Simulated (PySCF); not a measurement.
C$_{2}$H$_{6}$S, charge +1, doublet, at a GFN2-xTB geometry (a state made from the parent by changing its charge; the spin is typed, not shown lowest); M06L/def2-SV(P) run with PySCF.

Starting point, a job that works:

PySCF was given this input:
```python
from pyscf import gto, scf, dft

mol = gto.M(
    atom='''
C 
S  1 1.780414
C  2 1.780414 1 102.063225
H  1 1.090554 2 110.555216 3 58.581139
H  1 1.087618 4 109.690077 2 -119.598209
H  1 1.090833 5 109.519098 4 118.550206
H  3 1.090833 2 110.425334 1 -61.068663
H  3 1.087617 7 109.519098 2 119.409717
H  3 1.090554 8 109.690077 7 -118.550205
''',
    basis='def2-sv(p)',
    charge=1,
    spin=1,
    verbose=3,
)

mf = dft.UKS(mol)
mf.xc = 'm06l'
mf.kernel()
mf.analyze()
```

It converges to -477.47742 Eh.

Edit:
```diff
 mf.xc = 'm06l'
+mf.disp = 'd3-bj'
 mf.kernel()
```

Task: What happens when this is run?

Result: The dispersion key is misspelt. The run stops with an error: `ValueError: Unknown dispersion version d3-bj.`.

Edit:
```diff
 mf = dft.UKS(mol)
-mf.xc = 'm06l'
+mf.xc = 'm066l'
 mf.kernel()
```

Task: Predict the outcome of the edited job.

Result: The functional is misspelt as m066l. The run stops with an error: `KeyError: "LibXCFunctional: name 'M066L' not found."`.
